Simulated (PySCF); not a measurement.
(E)-1,1-difluorobut-2-ene (C₄H₆F₂), SMILES FC(/C=C/C)F.

Geometry optimised at PBE0-D3(BJ)/def2-SVP. One conformer was computed; it need not be the lowest.

Two levels are set side by side: TDDFT-PBE/def2-SVPD (PySCF) and TDDFT-B3LYP/def2-SVPD (PySCF). Vertical, same geometry. The lowest singlet is HOMO−1→LUMO 72 %, HOMO→LUMO 20 % with PBE and HOMO→LUMO 61 %, HOMO→LUMO+1 34 % with the other functional; states are paired by order. Differences are taken from unrounded values.

```csv
quantity,TDDFT-PBE
lowest singlet excitation (eV),6.71
lowest triplet excitation (TDA) (eV),4.41
first bright state (f over 0.05) (eV),6.71
its oscillator strength,0.09
```

Problem. These are the TDDFT-PBE values. What does TDDFT-B3LYP give? (An estimate is asked for; the answer gives what the named calculation found.)

Solution. 
```
quantity                               TDDFT-B3LYP  TDDFT-PBE minus TDDFT-B3LYP
-------------------------------------  -----------  ---------------------------
lowest singlet excitation (eV)                7.10                        -0.39
lowest triplet excitation (TDA) (eV)          4.38                         0.02
first bright state (f over 0.05) (eV)         7.10                        -0.39
its oscillator strength                       0.28                        -0.19
```

A lower first singlet is the usual sign of a functional without exact exchange. Differences between two approximate levels are no errors against the true value.

Rough cost on one machine, each run with all the roots and properties that it gave: TDDFT-B3LYP against TDDFT-PBE about 3 times.
